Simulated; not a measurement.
Reactions of `C#C[Si](F)(F)F`.

Calculated with an electronic-structure code (gas phase, PBE0-D4/def2-TZVP geometries, no zero-point term in ΔE). CCSD(T)/CBS is the MP2 limit (def2-TZVPP, def2-QZVPP) plus CCSD(T) − MP2 in def2-TZVPP, frozen cores. This one scheme is used for every species. DFT in def2-TZVPP. Elements past krypton have def2 core potentials. For Br, Ge, In, Se outer-core shells are correlated without core-valence functions, which leaves a few kJ/mol of doubt a bond. Scalar relativity is left out up to krypton. One conformer a species, not always the lowest.

```
                                                                         reaction  B2PLYP (kJ/mol)  PBE-D4 (kJ/mol)  r2SCAN-D4 (kJ/mol)  ωB97M-V (kJ/mol)
                    `C#C[Si](F)(F)F` + `C=C(C)Cl` → `C#C[Si](F)(F)Cl` + `C=C(C)F`               64               52                  57                57
`C#C[Si](F)(F)F` + `[F][GeH2][SiH2]Cl` → `F[Si](F)(F)[SiH2]Cl` + `C#[C][GeH2][F]`               42               40                  46                44
          `C#C[Si](F)(F)F` + `CS[Si](F)(F)F` → `F[Si](F)(F)S[Si](F)(F)F` + `C#CC`              -43              -54                 -53               -50
                                   `C#C[Si](F)(F)F` + H–F → `C#CF` + `F[SiH](F)F`              169              157                 168               167
              `C#C[Si](F)(F)F` + `C[Se][AlH2]` → `F[Si](F)(F)[AlH2]` + `C#C[Se]C`              197              177                 200               200
      `C#C[Si](F)(F)F` + `[NH2][InH][Br]` → `C#C[SiH](F)F` + `[NH2][In]([F])[Br]`              104               96                 108               110
                               `C#C[Si](F)(F)F` + CH₃OH → `CO[Si](F)(F)F` + `C#C`              -77              -64                 -75               -78
                            `C#C[Si](F)(F)F` + `OCBF` → `F[Si](F)(F)F` + `C#CBCO`              -19              -18                 -25               -18
                                 `C#C[Si](F)(F)F` + `BS` → `BSC#C` + `F[SiH](F)F`              120               86                 100               115
                                  `C#C[Si](F)(F)F` + H₂S → `F[Si](F)(F)S` + `C#C`              -13              -19                 -17               -18
```

Give the CCSD(T)/CBS values in the same order. (Best estimate.)

The calculation gave: 70, 43, -43, 185, 203, 105, -77, -22, 118, -15 kJ/mol.

Largest T1 diagnostic: 0.015, for `BS`.

Wall times of runs on species here (2 to 10 atoms): PBE-D4/def2-TZVPP single point (29 runs), 0.2 to 4.8 s each on 2 to 4 threads, plus one NVIDIA H100 GPU for one of the runs; B97M-V/def2-TZVPP single point (28 runs), 0.45 to 13 s each on 2 to 4 threads, plus one NVIDIA H100 GPU for one of the runs; MP2/def2-QZVPP single point (20 runs), 3.3 to 29 s each on 2 to 4 threads, plus one NVIDIA H100 GPU for one of the runs; PBE0-D4/def2-TZVP vibrational analysis (28 runs), 1.2 s to 3 min each on 2 to 4 threads, plus one NVIDIA H100 GPU for one of the runs. They ran on various AMD EPYC, Arm Neoverse and Intel Xeon processors (where recorded). Some hosts and some GPUs were shared, and the program was a development build.
